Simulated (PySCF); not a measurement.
Point groups of optimised structures. Computed, not measured: PySCF 2.14.0, PBE0-D3(BJ)/def2-SVP geometry optimisation, gas phase. The symmetry is that of the one conformer found, every atom within 0.08 Å of its image; none is proved a minimum here. Atoms past krypton carry def2 core potentials. The geometries of the anions come from a basis without diffuse functions.

Q: Point group, rotor type and polarity of `CC(C)(C)[N+](=O)[O-]`?

A: Cs; asymmetric top; symmetry number 1; 2 operations, which sort the 16 atoms into 11 sets; dipole 3.64 D, in the ab plane, which is the mirror.

Q: `[PH3]->[Pd+]1234([I])<-[cH]5[cH]->1[cH]->2[cH-]->3[cH]->45` (PdCpI(PH3)): symmetry, top, dipole?

A: C1; asymmetric top; symmetry number 1; this conformer is chiral (no improper operation); dipole 4.79 D.

Q: What symmetry has `[O+:1]#[C:2][C@@H:3]([F:4])[C:5]#[C:6][CH2:7][CH:8]1[CH2:9][CH2:10][CH2:11]1` (charge +1) with C6–C7–C8–C9 -171°, C7–C8–C9–C10 142°, C8–C9–C10–C11 -19°, C9–C10–C11–C8 19°, C7–C8–C11–C10 -140°?

A: C1; near-prolate asymmetric top; symmetry number 1; this conformer is chiral (no improper operation); dipole about the centre of mass 5.45 D.

Q: Point group, rotor type and polarity of `[OH:1][B:2]([OH:3])[CH:4]=[C:5]=[S:6]` with H–O1–B2–O3 180°, O1–B2–O3–H 0°?

A: Cs; near-prolate asymmetric top; symmetry number 1; 2 operations, which sort the 9 atoms into 9 sets; dipole 0.68 D, in the ab plane, which is the mirror; A, B, C = 8931, 1321, 1151 MHz.

Q: `[NH2:1][C:2](=[O:3])[SiH2:4][OH:5]` with N1–C2–Si4–O5 180°, C2–Si4–O5–H 0°: symmetry, top, dipole?

A: Cs; asymmetric top; symmetry number 1; 2 operations, which sort the 10 atoms into 9 sets; dipole 4.19 D, in the ab plane, which is the mirror; A, B, C = 7550, 2939, 2169 MHz; heavy atoms equivalent by symmetry: none.

Q: Point group, rotor type and polarity of `[CH3:1][N:2]([CH3:3])[AlH2:4]` with H–C1–N2–C3 60° (nearest H), H–C3–N2–C1 -60° (nearest H)?

A: C2v; asymmetric top; symmetry number 2; 4 operations, which sort the 12 atoms into 6 sets; dipole 1.12 D, along a, the twofold axis; A, B, C = 8853, 4387, 3046 MHz.

Q: [TcN(CN)4]-, `N#[C][Tc-](#[N])([C]#N)([C]#N)[C]#N` [radical]: symmetry, top, dipole?

A: C4v; oblate symmetric top; symmetry number 4; 8 operations, which sort the 10 atoms into 4 sets; dipole about the centre of mass 2.43 D, along the axis; A, B, C = 1125, 1124, 683.2 MHz.

Q: `[H]/[N:1]=[CH:2]/[CH:3][O-:4]` (charge -1 and doublet state) with N1–C2–C3–O4 180°: symmetry, top, dipole?

A: Cs; near-prolate asymmetric top; symmetry number 1; 2 operations, which sort the 7 atoms into 7 sets; dipole about the centre of mass 1.54 D, in the ab plane, which is the mirror.

Caution for open-shell metal species: one SCF solution and one stationary point were followed, and a lower state or a bent or distorted shape isn't ruled out.

Timing: 8 timed runs behind this (PBE0-D3(BJ)/def2-SVP geometry optimisation; inputs of 7 to 21 atoms) needed 12 s to 23 min of wall time each (median 36 s), on one thread of Intel Xeon 6975P-C or Intel Xeon at 2.5 GHz (where recorded). Some hosts were shared with other jobs.
